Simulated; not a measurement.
Pu3+, 91 electrons, occupied as [Rn] 5f5.

Method: Dirac Kohn-Sham, BLYP, spin-unpolarised, spherical densities, finite nucleus; open shells fill j = l - 1/2 first; Fermi nuclear charge, rms radius 5.8948 fm; computed with a radial shooting solver on a logarithmic mesh with Libxc functionals.

Energy parts (Ry):
part                        energy
total                  -59339.3079
kinetic                 73415.8253
electron-nucleus      -153657.8290
Hartree                 21900.0127
exchange-correlation     -997.3168

Orbitals (lengths in bohr, moments of r in powers of bohr; r(90%) holds 90 % of the orbital's charge):
orbital,occ.,eigenvalue (Ry),r(90%),<r>,<r^4>
1s1/2,2,-8959.879,0.0246,0.01323,1.750e-07
2s1/2,2,-1688.755,0.0867,0.05470,0.00002347
2p1/2,2,-1631.737,0.0749,0.04413,0.00001330
2p3/2,4,-1318.500,0.0888,0.05463,0.00002605
3s1/2,2,-430.6265,0.211,0.1425,0.0008336
3p1/2,2,-404.2069,0.202,0.1336,0.0007026
3p3/2,4,-331.6309,0.228,0.1525,0.001146
3d3/2,4,-289.3345,0.204,0.1313,0.0007210
3d5/2,6,-274.7812,0.211,0.1369,0.0008284
4s1/2,2,-112.4361,0.443,0.3092,0.01674
4p1/2,2,-100.3625,0.445,0.3070,0.01692
4p3/2,4,-81.23361,0.497,0.3440,0.02631
4d3/2,4,-61.89738,0.503,0.3398,0.02726
4d5/2,6,-58.40231,0.519,0.3508,0.03076
4f5/2,6,-32.96080,0.523,0.3379,0.03159
4f7/2,8,-32.03298,0.530,0.3433,0.03348
5s1/2,2,-26.60782,0.903,0.6401,0.2940
5p1/2,2,-21.82533,0.944,0.6638,0.3491
5p3/2,4,-17.17200,1.06,0.7432,0.5488
5d3/2,4,-10.13196,1.20,0.8269,0.9095
5d5/2,6,-9.43853,1.24,0.8548,1.041
6s1/2,2,-5.47289,1.99,1.404,6.915
6p1/2,2,-4.06353,2.24,1.559,10.89
6p3/2,4,-3.28633,2.56,1.784,18.69
5f5/2,5,-2.07718,2.06,1.289,8.253
5f7/2,0,-1.99450,2.12,1.323,9.270
6d3/2,0,-1.70471,3.62,2.454,72.04
7s1/2,0,-1.67120,4.49,3.200,178.1
6d5/2,0,-1.64028,3.74,2.544,82.49
7p1/2,0,-1.32618,5.13,3.649,303.9
7p3/2,0,-1.18162,5.65,4.023,447.5

The highest occupied level is 5f5/2 at -28.262 eV. The electron density at the nucleus is 7.247e+06 e/bohr^3. For comparison, the ionisation energy in NIST's Atomic Spectra Database is 35.0 eV (semi-empirical). In exact Kohn-Sham theory the highest level is minus the ionisation energy, but local and semilocal functionals leave it too shallow, through self-interaction and a potential that decays too fast; potentials with the right tail come closer. Summed over all electrons, <r^2> = 51.36 bohr^2, which gives a Langevin (diamagnetic) susceptibility term of -40.7 x 10^-6 cm^3/mol. The density falls to 0.001 e/bohr^3 at r = 3.55 bohr.

Beside tabulated values, note that spin-unpolarised runs miss the spin-polarisation part of the exchange energy of open shells.

The run behind this took 0.28 s of wall time on one thread (processor not recorded).
